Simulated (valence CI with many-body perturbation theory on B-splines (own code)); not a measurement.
Results of a calculation; reference values are marked as such.
# Hyperfine factors and g values of At⁵³⁺

Level of theory: configuration interaction combined with many-body perturbation theory (CI+MBPT): four valence electrons over a frozen Dirac-Fock core [Ar] 3d10, a basis of 11 s, 11 p, 9 d, 7 f, 5 g, 2 h, 1 i functions for each j, with the one-electron correlation potential Σ1, the two-electron term Σ2, the three-electron term Σ3, Breit, model QED; selected CI, second order for the rest (own B-spline code, finite nucleus).

The last digits are not significant, and no measured levels were compared; by estimate large intervals hold to a few tenths of a per cent, small ones and those within an open d or f shell to about a per cent.

A/g_I is the dipole constant over the nuclear g factor μ/I (μ in nuclear magnetons, uniformly magnetised nucleus), B/Q the quadrupole constant per barn. Both hold the static response of the core; the bare values leave it out. Large factors of s and p1/2 electrons are usually good to 5 to 10 %; those of open d and f shells near neutrality can be off by tens of per cent, and small factors of p3/2, d and f electrons come from cancelling terms and can be off by a factor of two or in sign, in half-filled shells by more. B is blank for J = 1/2, where it vanishes, and for nearly pure S terms. Energies count from the lowest level. Levels with J = 0 are left out.

Levels are named by their leading jj configuration (3d3/2^4 stands for four electrons in 3d with j = 3/2), which in mixed levels can hold well under half, so a name can repeat and another be missing. Letters in brackets count levels of one name in rising energy.

| Level | E (eV) | g | A/g_I (MHz) | A/g_I bare | B/Q (MHz/b) | B/Q bare |
| --- | --- | --- | --- | --- | --- | --- |
| (4s^2 4p1/2 4p3/2) J=1 | 197.20 | 1.495 | -155000 | -152000 | 107000 | 104000 |
| (4s^2 4p1/2 4p3/2) J=2 | 202.40 | 1.168 | 359000 | 349000 | 198000 | 193000 |
| (4s 4p1/2^2 4p3/2) J=2 | 323.12 | 1.533 | 901000 | 875000 | 201000 | 196000 |
| (4s 4p1/2^2 4p3/2) J=1 | 340.93 | 1.094 | -683000 | -664000 | 126000 | 123000 |
| (4s^2 4p1/2 4d3/2) J=2 | 389.56 | 0.757 | 321000 | 314000 | 43600 | 43100 |
| (4s^2 4p3/2^2) J=2 | 403.60 | 1.318 | 104000 | 100000 | 15600 | 15200 |
| (4s^2 4p1/2 4d3/2) J=1 | 412.58 | 0.847 | -245000 | -237000 | 19600 | 19500 |
| (4s^2 4p1/2 4d5/2) J=2 | 443.34 | 1.294 | -138000 | -133000 | 24900 | 24700 |
| (4s^2 4p1/2 4d5/2) J=3 | 444.45 | 1.112 | 212000 | 207000 | 27500 | 27300 |
| (4s 4p1/2 4p3/2^2) J=2 [a] | 515.96 | 1.543 | 577000 | 560000 | 52500 | 51100 |
| (4s 4p1/2^2 4d3/2) J=1 | 516.95 | 0.446 | -766000 | -742000 | 18800 | 18700 |
| (4s 4p1/2^2 4d3/2) J=2 | 521.59 | 1.135 | 843000 | 820000 | 35700 | 35300 |
| (4s 4p1/2 4p3/2^2) J=3 | 526.70 | 1.319 | 797000 | 774000 | 8900 | 8750 |
| (4s 4p1/2 4p3/2^2) J=1 [a] | 542.79 | 1.294 | 945000 | 918000 | -154000 | -150000 |
| (4s 4p1/2 4p3/2^2) J=2 [b] | 544.81 | 1.085 | -4520 | -4630 | -24000 | -23500 |
| (4s 4p1/2 4p3/2^2) J=1 [b] | 546.58 | 1.350 | 291000 | 283000 | 109000 | 106000 |
| (4s 4p1/2^2 4d5/2) J=3 | 567.69 | 1.347 | 563000 | 548000 | 32000 | 31700 |
| (4s 4p1/2^2 4d5/2) J=2 | 577.38 | 1.030 | -500000 | -483000 | 20000 | 20000 |
| (4s^2 4p3/2 4d3/2) J=2 | 606.37 | 1.050 | 56400 | 55100 | -8480 | -8220 |
| (4s^2 4p3/2 4d3/2) J=1 | 608.63 | 1.109 | 88100 | 86100 | -98400 | -96000 |
| (4s^2 4p3/2 4d3/2) J=3 | 608.66 | 1.092 | 84200 | 82400 | 230000 | 224000 |
| (4s^2 4p3/2 4d5/2) J=4 | 636.34 | 1.244 | 51100 | 50100 | 258000 | 252000 |
| (4s^2 4p3/2 4d5/2) J=2 | 642.20 | 1.242 | 48800 | 48300 | -141000 | -137000 |
| (4s^2 4p1/2 4f5/2) J=3 | 651.70 | 0.820 | 188000 | 184000 | 15700 | 14300 |
| (4s^2 4p3/2 4d5/2) J=3 | 657.91 | 1.199 | 55600 | 54600 | -403 | 101 |
| (4s^2 4p1/2 4f5/2) J=2 | 659.07 | 0.875 | -186000 | -180000 | 5090 | 4230 |
| (4s^2 4p3/2 4d5/2) J=1 | 661.69 | 1.071 | -28400 | -25200 | 32800 | 32100 |
| (4s^2 4p1/2 4f7/2) J=3 | 668.89 | 1.197 | -121000 | -117000 | 5820 | 4320 |
| (4s^2 4p1/2 4f7/2) J=4 | 669.13 | 1.082 | 154000 | 150000 | 5370 | 3710 |
| (4p1/2^2 4p3/2^2) J=2 | 670.11 | 1.300 | 111000 | 108000 | 23100 | 22500 |
| (4s 4p1/2 4p3/2 4d3/2) J=1 [a] | 703.52 | 1.141 | 348000 | 339000 | -100000 | -97900 |
| (4s 4p1/2 4p3/2 4d3/2) J=2 [a] | 704.18 | 1.089 | 284000 | 276000 | -45600 | -44400 |
| (4s 4p1/2 4p3/2 4d3/2) J=3 [a] | 707.69 | 1.139 | 507000 | 493000 | 54300 | 53100 |
| (4s 4p1/2 4p3/2 4d3/2) J=4 | 717.84 | 1.171 | 601000 | 584000 | 185000 | 181000 |

The calculation behind this took 5.5 min of wall time on one thread of Intel Xeon Platinum 8259CL (Skylake/Cascade Lake). The host was shared with other jobs, which can slow a run.
